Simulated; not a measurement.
Species: Ac4+. Configuration: [Hg] 6p5 (the NIST ground configuration). Calculated with a radial shooting solver on a logarithmic mesh with Libxc functionals: scalar-relativistic Kohn-Sham, BP86, spin-polarised, spherical densities, finite nucleus; open shells are filled with parallel spins first (spin-orbit coupling, left out, can overturn this in heavy ions); Fermi nuclear charge, rms radius 5.6697 fm.

Normalised radial functions P(r) = r R(r), r in bohr:

| r | 6p down |
|---|---|
| 0.001576 | 0.0039 |
| 0.001835 | 0.0050 |
| 0.002119 | 0.0063 |
| 0.002448 | 0.0079 |
| 0.002849 | 0.0101 |
| 0.003291 | 0.0127 |
| 0.003831 | 0.0161 |
| 0.004424 | 0.0200 |
| 0.00511 | 0.0249 |
| 0.005948 | 0.0312 |
| 0.00687 | 0.0385 |
| 0.007934 | 0.0472 |
| 0.009236 | 0.0580 |
| 0.01067 | 0.0700 |
| 0.01232 | 0.0835 |
| 0.01434 | 0.0991 |
| 0.01656 | 0.1148 |
| 0.01913 | 0.1303 |
| 0.02227 | 0.1451 |
| 0.02572 | 0.1557 |
| 0.0297 | 0.1605 |
| 0.03457 | 0.1561 |
| 0.03993 | 0.1400 |
| 0.04611 | 0.1097 |
| 0.05368 | 0.0613 |
| 0.062 | 0.0012 |
| 0.07218 | -0.0718 |
| 0.08336 | -0.1405 |
| 0.09627 | -0.1954 |
| 0.1121 | -0.2218 |
| 0.1294 | -0.2030 |
| 0.1495 | -0.1348 |
| 0.174 | -0.0158 |
| 0.201 | 0.1193 |
| 0.2321 | 0.2410 |
| 0.2702 | 0.3110 |
| 0.312 | 0.2890 |
| 0.3604 | 0.1719 |
| 0.4195 | -0.0304 |
| 0.4845 | -0.2437 |
| 0.5595 | -0.4113 |
| 0.6514 | -0.4731 |
| 0.7523 | -0.3887 |
| 0.8688 | -0.1732 |
| 1.011 | 0.1438 |
| 1.168 | 0.4558 |
| 1.36 | 0.7196 |
| 1.57 | 0.8573 |
| 1.814 | 0.8693 |
| 2.111 | 0.7640 |
| 2.438 | 0.5948 |
| 2.816 | 0.4076 |
| 3.278 | 0.2357 |
| 3.786 | 0.1202 |
| 4.373 | 0.0524 |
| 5.09 | 0.0179 |
| 5.879 | 0.0052 |

6p down: eigenvalue -52.220 eV, 4 radial nodes at r = 0.0622, 0.177, 0.411, 0.947 bohr, <r> = 1.87 bohr, 90 % of the charge inside 2.65 bohr.

Timing: the run behind this took 0.4 s of wall time on one thread (processor not recorded).
